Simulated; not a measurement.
Fm71+, 29 electrons, occupied as [Ar] 3d10 4s1. All-electron calculation, scalar-relativistic Kohn-Sham, LB94 model potential, spin-polarised, spherical densities, finite nucleus; open shells are filled with parallel spins first (spin-orbit coupling, left out, can overturn this in heavy ions); Fermi nuclear charge, rms radius 5.89 fm (estimated from 0.836 A^(1/3) + 0.57 fm). Program: a radial shooting solver on a logarithmic mesh with Libxc functionals.

Radial electron density D(r) = 4 pi r^2 rho(r):

| r (bohr) | D(r) (e/bohr) | spin D(r) |
|---|---|---|
| 0.0008982 | 30.49 | 0.174 |
| 0.001142 | 40.41 | 0.227 |
| 0.00144 | 52.32 | 0.288 |
| 0.001831 | 67.15 | 0.359 |
| 0.002309 | 83.67 | 0.430 |
| 0.002911 | 101.6 | 0.494 |
| 0.003701 | 120.0 | 0.537 |
| 0.004668 | 135.4 | 0.535 |
| 0.005934 | 145.8 | 0.468 |
| 0.007483 | 148.2 | 0.334 |
| 0.009437 | 142.6 | 0.159 |
| 0.012 | 132.3 | 0.0193 |
| 0.01513 | 126.1 | 0.0514 |
| 0.01923 | 133.5 | 0.364 |
| 0.02426 | 156.6 | 0.859 |
| 0.03059 | 184.2 | 1.19 |
| 0.03889 | 194.5 | 0.898 |
| 0.04904 | 175.4 | 0.193 |
| 0.06234 | 147.3 | 0.208 |
| 0.07862 | 146.0 | 1.57 |
| 0.09915 | 165.1 | 2.43 |
| 0.126 | 155.6 | 0.868 |
| 0.159 | 100.7 | 0.218 |
| 0.2021 | 41.92 | 3.70 |
| 0.2548 | 13.93 | 5.83 |
| 0.3214 | 4.160 | 3.34 |
| 0.4086 | 0.7349 | 0.706 |
| 0.5152 | 0.05510 | 0.0547 |
| 0.655 | 0.001057 | 0.00106 |

D(r) has 3 maxima, at r = 0.00713, 0.0374, 0.107 bohr, and minima at 0.0154, 0.0703 bohr, inside which lie 1.84, 10.91 electrons.

Time and hardware: the run behind this needed 0.15 s on one thread (processor not recorded).
